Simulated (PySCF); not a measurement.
PySCF input (TPSSh/def2-TZVPD):

```python
from pyscf import gto, scf, dft

mol = gto.M(
    atom='''
    In   -0.00000000   -0.00000000   -2.01938987
    O     0.00000000    0.00000000    0.00000000
    In    0.00000000    0.00000000    2.01938987
    ''',
    basis='def2-tzvpd',
    ecp='def2-tzvp',
    charge=1,
    spin=1,
    symmetry='D2h',
    verbose=4,
)

mf = dft.UKS(mol, xc='tpssh').density_fit(auxbasis='def2-universal-jkfit')
mf.grids.level = 3
mf.conv_tol = 1e-9
mf.max_cycle = 100
mf.max_memory = 1500
mf.kernel()
if not mf.converged:
    mf = mf.newton()
    mf.kernel(mf.make_rdm1())
mf.analyze()
```

End of the output:

```
Extra cycle  E= -455.19676050028  delta_E= -4.43e-12  |g|= 1.7e-06  |ddm|= 1.07e-05
converged SCF energy = -455.19676050028  <S^2> = 0.75919209  2S+1 = 2.0091711
**** SCF Summaries ****
Total Energy =                        -455.196760500279993
Nuclear Repulsion Energy =             145.829749000860375
One-electron Energy =                -1056.010335665343518
Two-electron Energy =                  454.983826164203151
Two-electron Coulomb Energy =          496.646914618362985
DFT Exchange-Correlation Energy =      -41.663088454159855
HOMO-LUMO gap [eV] =                     1.691334866409393
Wave-function symmetry = B1u
alpha occupancy for each irrep:     Ag  B1g  B2g  B3g   Au  B1u  B2u  B3u
                                     7    1    2    2    1    6    3    3
beta  occupancy for each irrep:     Ag  B1g  B2g  B3g   Au  B1u  B2u  B3u
                                     7    1    2    2    1    5    3    3
**** MO energy ****
alpha MO #1 (Ag #1), energy= -19.2163236037061 occ= 1
alpha MO #2 (B1u #1), energy= -4.78218573501285 occ= 1
alpha MO #3 (Ag #2), energy= -4.78218352707771 occ= 1
alpha MO #4 (B2g #1), energy= -3.19823504522944 occ= 1
alpha MO #5 (B3g #1), energy= -3.19823504522944 occ= 1
alpha MO #6 (B2u #1), energy= -3.19823503331276 occ= 1
alpha MO #7 (B3u #1), energy= -3.19823503331275 occ= 1
alpha MO #8 (Ag #3), energy= -3.19198663310981 occ= 1
alpha MO #9 (B1u #2), energy= -3.19197752576181 occ= 1
alpha MO #10 (Ag #4), energy= -1.07440138923146 occ= 1
alpha MO #11 (B1u #3), energy= -0.914132980319456 occ= 1
alpha MO #12 (Ag #5), energy= -0.908103423469203 occ= 1
alpha MO #13 (B1g #1), energy= -0.908103302880726 occ= 1
alpha MO #14 (B1u #4), energy= -0.908068731693262 occ= 1
alpha MO #15 (Au #1), energy= -0.908068610913241 occ= 1
alpha MO #16 (B2u #2), energy= -0.90433095805192 occ= 1
alpha MO #17 (B3u #2), energy= -0.904330958051919 occ= 1
alpha MO #18 (B2g #2), energy= -0.903030943844906 occ= 1
alpha MO #19 (B3g #2), energy= -0.903030943844909 occ= 1
alpha MO #20 (Ag #6), energy= -0.881464761379313 occ= 1
alpha MO #21 (B1u #5), energy= -0.589216964654265 occ= 1
alpha MO #22 (Ag #7), energy= -0.466229415192903 occ= 1
alpha MO #23 (B2u #3), energy= -0.453344957102586 occ= 1
alpha MO #24 (B3u #3), energy= -0.453344957102584 occ= 1
alpha MO #25 (B1u #6), energy= -0.413381710790678 occ= 1
alpha MO #26 (B2g #3), energy= -0.226164487057038 occ= 0
alpha MO #27 (B3g #3), energy= -0.226164487057036 occ= 0
alpha MO #28 (B2u #4), energy= -0.213990783520171 occ= 0
alpha MO #29 (B3u #4), energy= -0.213990783520172 occ= 0
alpha MO #30 (Ag #8), energy= -0.170708050734717 occ= 0
alpha MO #31 (B1u #7), energy= -0.110516405713157 occ= 0
alpha MO #32 (Ag #9), energy= -0.106565219575547 occ= 0
alpha MO #33 (B1u #8), energy= -0.0782519386813627 occ= 0
alpha MO #34 (B1g #2), energy= -0.0697875466903202 occ= 0
alpha MO #35 (Ag #10), energy= -0.0697875297887904 occ= 0
alpha MO #36 (B2u #5), energy= -0.0580033075939452 occ= 0
alpha MO #37 (B3u #5), energy= -0.0580033075939448 occ= 0
alpha MO #38 (B2g #4), energy= -0.0414105878681466 occ= 0
alpha MO #39 (B3g #4), energy= -0.0414105878681501 occ= 0
alpha MO #40 (B1u #9), energy= -0.038910299331131 occ= 0
alpha MO #41 (Au #2), energy= -0.0389101914204791 occ= 0
alpha MO #42 (B2u #6), energy= -0.037193430259177 occ= 0
alpha MO #43 (B3u #6), energy= -0.0371934302591801 occ= 0
alpha MO #44 (Ag #11), energy= -0.0282407931680986 occ= 0
alpha MO #45 (B1u #10), energy= -0.0125998467807884 occ= 0
alpha MO #46 (Ag #12), energy= 0.00371230094445352 occ= 0
alpha MO #47 (B2g #5), energy= 0.0218288954905126 occ= 0
alpha MO #48 (B3g #5), energy= 0.021828895490521 occ= 0
alpha MO #49 (B1u #11), energy= 0.024326157928078 occ= 0
alpha MO #50 (B2u #7), energy= 0.0685027840824803 occ= 0
alpha MO #51 (B3u #7), energy= 0.0685027840824883 occ= 0
alpha MO #52 (B1g #3), energy= 0.0921163650329377 occ= 0
alpha MO #53 (Ag #13), energy= 0.0921164023215605 occ= 0
alpha MO #54 (Ag #14), energy= 0.10673953003789 occ= 0
alpha MO #55 (B1u #12), energy= 0.11224720854875 occ= 0
alpha MO #56 (Au #3), energy= 0.112247362732332 occ= 0
alpha MO #57 (B2g #6), energy= 0.118119417843243 occ= 0
alpha MO #58 (B3g #6), energy= 0.118119417843255 occ= 0
alpha MO #59 (Ag #15), energy= 0.137033932901467 occ= 0
alpha MO #60 (B1u #13), energy= 0.143319680310739 occ= 0
alpha MO #61 (B2u #8), energy= 0.183450289908465 occ= 0
alpha MO #62 (B3u #8), energy= 0.18345028990847 occ= 0
alpha MO #63 (B1u #14), energy= 0.192603777205129 occ= 0
alpha MO #64 (Ag #16), energy= 0.214642617466385 occ= 0
alpha MO #65 (B1g #4), energy= 0.241236223221162 occ= 0
alpha MO #66 (Ag #17), energy= 0.24123788232378 occ= 0
alpha MO #67 (B1u #15), energy= 0.292483258021693 occ= 0
alpha MO #68 (B2g #7), energy= 0.353157072840257 occ= 0
alpha MO #69 (B3g #7), energy= 0.353157072840278 occ= 0
alpha MO #70 (B2u #9), energy= 0.400476161958072 occ= 0
alpha MO #71 (B3u #9), energy= 0.400476161958078 occ= 0
alpha MO #72 (B2g #8), energy= 0.45144104315178 occ= 0
alpha MO #73 (B3g #8), energy= 0.451441043151797 occ= 0
alpha MO #74 (Ag #18), energy= 0.482470196475298 occ= 0
alpha MO #75 (B2u #10), energy= 0.518808837656221 occ= 0
alpha MO #76 (B3u #10), energy= 0.518808837656216 occ= 0
alpha MO #77 (B2u #11), energy= 0.525247297250718 occ= 0
alpha MO #78 (B3u #11), energy= 0.525247297250716 occ= 0
alpha MO #79 (B2g #9), energy= 0.526773890914467 occ= 0
alpha MO #80 (B3g #9), energy= 0.526773890914471 occ= 0
alpha MO #81 (B1u #16), energy= 0.534386240943521 occ= 0
alpha MO #82 (Au #4), energy= 0.534386254782643 occ= 0
alpha MO #83 (B1u #17), energy= 0.55772810572094 occ= 0
alpha MO #84 (Ag #19), energy= 0.640834052489677 occ= 0
alpha MO #85 (B1g #5), energy= 0.696555271405493 occ= 0
alpha MO #86 (Ag #20), energy= 0.696555801140736 occ= 0
alpha MO #87 (B2g #10), energy= 0.734486964592899 occ= 0
alpha MO #88 (B3g #10), energy= 0.734486964592926 occ= 0
alpha MO #89 (B1u #18), energy= 0.735815186431192 occ= 0
alpha MO #90 (Ag #21), energy= 0.780533897461158 occ= 0
alpha MO #91 (Ag #22), energy= 0.836696380595583 occ= 0
alpha MO #92 (B1g #6), energy= 0.836696876082929 occ= 0
alpha MO #93 (B2u #12), energy= 0.843494999638632 occ= 0
alpha MO #94 (B3u #12), energy= 0.843494999638622 occ= 0
alpha MO #95 (B1u #19), energy= 0.85388260945337 occ= 0
alpha MO #96 (Au #5), energy= 0.853883124879111 occ= 0
alpha MO #97 (B2u #13), energy= 0.899904249551344 occ= 0
alpha MO #98 (B3u #13), energy= 0.899904249551335 occ= 0
alpha MO #99 (B1u #20), energy= 0.906288934234963 occ= 0
alpha MO #100 (Ag #23), energy= 0.942075492863236 occ= 0
alpha MO #101 (B2g #11), energy= 1.18205734334869 occ= 0
alpha MO #102 (B3g #11), energy= 1.18205734334875 occ= 0
[...]
```
